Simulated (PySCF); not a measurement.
```xyz
8

Si     0.9878     0.0183     0.2724
C     -0.9418    -0.0164    -0.2578
Si    -0.6966    -1.6818     0.2426
Si    -0.5320     1.6609    -0.5808
H      1.4385     0.4474     1.6079
H      2.0718    -0.3810    -0.6418
H     -1.6037    -1.9681     1.4052
H     -0.7241     1.9208    -2.0478
```

Charge 0, multiplicity 1.

**Question.** Give the Mulliken and meta-Löwdin atomic charges from B3LYP-D3(BJ)/def2-TZVP (PySCF).

**Answer.** 
```tsv
atom	Mulliken (e)	meta-Löwdin (e)
Si1	0.15	0.38
C2	-0.13	-0.56
Si3	0.03	0.22
Si4	0.03	0.22
H5	-0.02	-0.07
H6	-0.02	-0.07
H7	-0.02	-0.06
H8	-0.02	-0.06
```
